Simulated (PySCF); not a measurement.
C8H7N (charge +1 and doublet state).
Structure used (GFN2-xTB), in Å, numbered top down from 1:
```xyz
16
C8H7N angstrom
C      3.5909   -0.6940   -0.1959
C      2.4313   -0.3736   -0.1183
C      1.0797    0.0132   -0.0273
C      0.7720    1.3858    0.1687
C     -0.5542    1.8033    0.2612
C     -1.5741    0.8888    0.1652
C     -1.2821   -0.4997   -0.0327
N     -2.2819   -1.3757   -0.1268
C      0.0609   -0.9151   -0.1264
H      4.6026   -0.9754   -0.2629
H      1.5804    2.0977    0.2427
H     -0.7762    2.8488    0.4086
H     -2.6058    1.1993    0.2371
H     -3.2445   -1.0765   -0.0607
H     -2.0983   -2.3594   -0.2671
H      0.2916   -1.9588   -0.2768
```

The hyperfine couplings belong to this conformer and change with its torsions.

Identity: `C#Cc1cccc([NH2+])c1` [radical] (charge +1).

Method: UKS B3LYP, pcH-1 on C H N, non-relativistic, mean-field spin-orbit, GIAO (PySCF). Isolated species at its GFN2-xTB geometry (one conformer only). The geometry wasn't refined by DFT: couplings that depend on bond lengths, twists or pyramidal angles can differ widely from those at the functional's own minimum, by a factor of two or more for some ions and for spin on atoms past the first row. No stability test was run, so a lower SCF solution isn't excluded.

The Mulliken spin populations are largest on C4 (+0.44), N8 (+0.32), C6 (+0.29) and C5 (-0.15). Three atoms exceed +0.15. The positive populations add up to 1.27 and the negative ones to -0.27, together 2S = 1.

(1) McConnell's relation a(H) = Q·ρ ties the coupling of a proton on a planar π carbon to the spin population of that carbon. What Q do the computed values give?

(2) Leave H13 and its like out of the fit. How well does the relation then predict its coupling?

Answers

(1) 
| H | C | ρ(C) | a(H) (G) | a/ρ (G) |
| --- | --- | --- | --- | --- |
| H11 | C4 | +0.441 | -10.28 | -23.3 |
| H12 | C5 | -0.146 | +2.17 | -14.9 |
| H13 | C6 | +0.293 | -7.19 | -24.5 |
| H16 | C9 | +0.094 | -2.71 | -28.7 |

A least-squares line through the origin gives Q = -23.2 G with Mulliken populations. Where ρ is negative the coupling is positive.

(2) The other protons give Q = -22.7 G, so a = -22.7 × 0.293 ≈ -6.67 G, against the computed -7.19 G.

Couplings in gauss use g_iso = 2.0028.

The SMILES draws the unpaired electron on N8; the largest computed Mulliken spin population is on C4 (0.44 against 0.32).

The PySCF run behind this (16 atoms in its input) took 1.7 min of wall time on one thread of Arm Neoverse V2, with a peak memory of 1 GiB. The host was shared, so the time is rough.
